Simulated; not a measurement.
Reactions of `[SH][Sn]([SH])([SH])[SH]`.

Isolated molecules relaxed with PBE0-D4/def2-TZVP; ΔE leaves out vibrations. CBS: MP2 limit from def2 TZ/QZ plus the TZ coupled-cluster correction, frozen cores. This one scheme is used for every species, atoms too. Functionals use def2-TZVPP. B3LYP here is the variant with VWN-RPA as its local correlation; programs differ in this. No spin–orbit coupling; open shells (•) take unrestricted orbitals. Spin–orbit coupling would lower the free atoms: a little for S; strongly for Sn. Elements past krypton have def2 core potentials. For Sn outer-core shells are correlated without core-valence functions, so the limit isn't a true one: a few kJ/mol of doubt a bond, and 10 to 20 or more in all where bonds break to atoms. Each species was taken in one conformer, which may not be the lowest.

```csv
reaction,CCSD(T)/CBS(def2) (kcal/mol)
`[SH][Sn]([SH])([SH])[SH]` → 4 H• + 4 S• + Sn•,606.1
`[SH][Sn]([SH])([SH])[SH]` → `[SH]`• + `[SH][Sn]([SH])[SH]`•,?
`[SH][Sn]([SH])([SH])[SH]` + HCl → `[SH][Sn]([SH])([SH])[Cl]` + H₂S,-6.2
`[SH][Sn]([SH])([SH])[SH]` → `SS` + `[SH][Sn][SH]`,35.6
`[SH][Sn]([SH])([SH])[SH]` + H₂ → `[SH][SnH]([SH])[SH]` + H₂S,12.2
`[SH][Sn]([SH])([SH])[SH]` + `O[SiH](F)CCl` → `[F][Sn]([SH])([SH])[SH]` + `O[SiH](S)CCl`,23.0
`[SH][Sn]([SH])([SH])[SH]` + H–F → `[F][Sn]([SH])([SH])[SH]` + H₂S,?
```

**Question.** Fill in the missing values. (An estimate is asked.)

**Answer.** The program gave: `[SH][Sn]([SH])([SH])[SH]` → `[SH]`• + `[SH][Sn]([SH])[SH]`•: +73.4 kcal/mol; `[SH][Sn]([SH])([SH])[SH]` + H–F → `[F][Sn]([SH])([SH])[SH]` + H₂S: +2.7 kcal/mol.

Largest T1 diagnostic: 0.017, for `[SH][Sn]([SH])[SH]`•.

Wall times of runs on species here (2 to 10 atoms): PBE0-D4/def2-TZVPP single point (14 runs), 0.05 to 15 s each on 2 to 4 threads, plus one NVIDIA H100 GPU for one of the runs; PBE0-D4/def2-TZVP vibrational analysis (12 runs), 0.15 s to 6.3 min each on 2 to 4 threads, plus one NVIDIA H100 GPU for one of the runs. They ran on various AMD EPYC, Arm Neoverse and Intel Xeon processors (where recorded). Some hosts and some GPUs were shared, so the times are rough. The program was a development build.
